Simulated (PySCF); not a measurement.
C2H10N2Si2, SMILES N[Si@@H]1C[SiH2]CN1. Heavy atoms are numbered as in [NH2:1][Si@@H:2]1[CH2:3][SiH2:4][CH2:5][NH:6]1. Hydrogens are named by the atom that carries them.

Coordinates come from a PBE0-D3(BJ)/def2-SVP optimisation. The structure was generated by enumeration; whether it is a known compound was not checked. One conformer was computed; it need not be the lowest.

The numbers are results of PBE/def2-TZVP in PySCF, not measurements.

ESP charges are fitted to the potential on shells at 1.4 to 2.0 van der Waals radii. Atomic charges (e), one atom of each kind:

| atom | Mulliken | ESP fit | meta-Löwdin | Löwdin | IAO |
|---|---|---|---|---|---|
| N1 (NH2) | -0.57 | -1.12 | -0.73 | -0.24 | -0.85 |
| Si2 (SiH) | 0.40 | 0.76 | 0.90 | 0.05 | 1.09 |
| C3 (CH2) | -0.39 | -0.53 | -0.72 | -0.48 | -0.87 |
| Si4 (SiH2) | 0.18 | 0.39 | 0.58 | 0.26 | 0.73 |
| C5 (CH2) | -0.21 | -0.25 | -0.34 | -0.44 | -0.43 |
| N6 (NH) | -0.37 | -0.45 | -0.56 | -0.06 | -0.66 |
| H on N1 | 0.22 | 0.41 | 0.24 | 0.15 | 0.27 |
| H on Si2 | -0.06 | -0.16 | -0.14 | -0.04 | -0.17 |
| H on C3 | 0.13 | 0.14 | 0.14 | 0.15 | 0.17 |
| H on Si4 | -0.04 | -0.11 | -0.09 | -0.03 | -0.12 |
| H on C5 | 0.10 | 0.09 | 0.10 | 0.12 | 0.12 |
| H on N6 | 0.20 | 0.28 | 0.23 | 0.16 | 0.26 |

Computed Mayer and Wiberg (Löwdin basis) orders of the bonds:
```tsv
bond	Mayer	Wiberg
N1–Si2	1.20	1.54
Si2–C3	0.93	1.10
C3–Si4	1.01	1.18
Si4–C5	0.99	1.10
Si2–N6	1.19	1.37
C5–N6	1.00	1.38
```
